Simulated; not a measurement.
C3H8SSi (`C=CCS[SiH3]`). The species carries charge 0 and has multiplicity 1.

```xyz
13

C    -1.281    1.053   -0.919
C    -1.133   -0.238   -0.652
C    -0.913   -0.782    0.712
S     0.706   -1.629    0.876
Si    2.021   -0.038    0.344
H    -1.264    1.799   -0.131
H    -1.424    1.408   -1.932
H    -1.140   -0.965   -1.460
H    -0.984    0.000    1.469
H    -1.642   -1.560    0.953
H     2.044    0.254   -1.111
H     3.365   -0.502    0.773
H     1.645    1.201    1.076
```

Q: List the harmonic frequencies (cm⁻¹, unscaled) at PBE0-D4/def2-TZVP. (Estimate.)

A: Computed: 67, 95, 158, 187, 291, 407, 511, 605, 616, 631, 761, 886, 908, 930, 953, 959, 962, 1031, 1102, 1230, 1249, 1322, 1439, 1469, 1718, 2215, 2231, 2240, 3069, 3124, 3153, 3170, 3244.

Q: Is this a minimum?

A: Yes, all 33 modes are real.

Q: Give the ideal-gas thermochemistry at 298.15 K and 1 bar (rigid rotor, harmonic oscillator; point group C1, symmetry number 1).

A: Zero-point energy 256.8 kJ/mol; H(298) − E = 278.9 kJ/mol; entropy 357.8 J/(mol·K), of which translation 166.8, rotation 114.9, vibration 76.1; G(298) − E = 172.2 kJ/mol. Modes under 100 cm⁻¹ are hindered rotations or soft bends, so the harmonic entropy is rough.

Q: And at 400, 500, 600, 800 and 1000 K?

A: 
| T (K) | H − E (kJ/mol) | S (J/mol/K) | G − E (kJ/mol) |
| --- | --- | --- | --- |
| 400 | 292.2 | 395.9 | 133.8 |
| 500 | 307.8 | 430.6 | 92.5 |
| 600 | 325.4 | 462.7 | 47.8 |
| 800 | 365.6 | 520.3 | -50.7 |
| 1000 | 410.6 | 570.4 | -159.8 |

Wall times of runs on this molecule (13 atoms): PBE0-D4/def2-TZVP relaxation, 43 s; PBE0-D4/def2-TZVP vibrational analysis, 3.4 min. They ran on 4 threads of Arm Neoverse V2. The hosts were shared, and the program was a development build.
